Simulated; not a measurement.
The numbers below are computed, except where a source is named.
Fm4+, configuration [Rn] 5f10 (the NIST ground configuration). Level of theory: Dirac Kohn-Sham, BLYP, spin-unpolarised, spherical densities, finite nucleus; open shells are shared between the two j in proportion to 2j + 1; Fermi nuclear charge, rms radius 5.89 fm (estimated from 0.836 A^(1/3) + 0.57 fm) (a radial shooting solver on a logarithmic mesh with Libxc functionals).

Normalised radial functions P(r) = r R(r) (large component), r in bohr:

r           6p1/2    6p3/2    5f5/2
0.002507   0.0424   0.0090   0.0000
0.003344   0.0554   0.0147   0.0000
0.004496   0.0731   0.0240   0.0000
0.005996   0.0955   0.0379   0.0001
0.008062   0.1240   0.0590   0.0001
0.01075    0.1555   0.0871   0.0004
0.01446    0.1864   0.1229   0.0010
0.01928    0.2036   0.1587   0.0027
0.02592    0.1885   0.1817   0.0072
0.03457    0.1197   0.1671   0.0178
0.04648   -0.0166   0.0876   0.0428
0.062     -0.1802  -0.0545   0.0933
0.08336   -0.2789  -0.2070   0.1884
0.1112    -0.1831  -0.2375   0.3294
0.1495     0.1212  -0.0475   0.4922
0.1994     0.3750   0.2474   0.5753
0.268      0.2362   0.3243   0.4465
0.3575    -0.2626  -0.0150   0.0466
0.4806    -0.5624  -0.4511  -0.5256
0.6411    -0.1743  -0.3905  -0.9650
0.8619     0.6031   0.2289  -1.0720
1.15       1.0232   0.8156  -0.8738
1.546      0.8667   0.9300  -0.5502
2.061      0.4567   0.6310  -0.2744
2.771      0.1431   0.2626  -0.0991
3.696      0.0256   0.0652  -0.0246
4.97       0.0019   0.0074  -0.0032

6p1/2: eigenvalue -80.155 eV, 4 radial nodes at r = 0.0451, 0.135, 0.310, 0.687 bohr, <r> = 1.35 bohr, 90 % of the charge inside 1.92 bohr. 6p3/2: eigenvalue -63.414 eV, 4 radial nodes at r = 0.0561, 0.157, 0.354, 0.784 bohr, <r> = 1.57 bohr, 90 % of the charge inside 2.25 bohr. 5f5/2: eigenvalue -52.126 eV, 1 radial node at r = 0.367 bohr, <r> = 1.01 bohr, 90 % of the charge inside 1.59 bohr.

The run behind this took 0.25 s of wall time on one thread (processor not recorded).
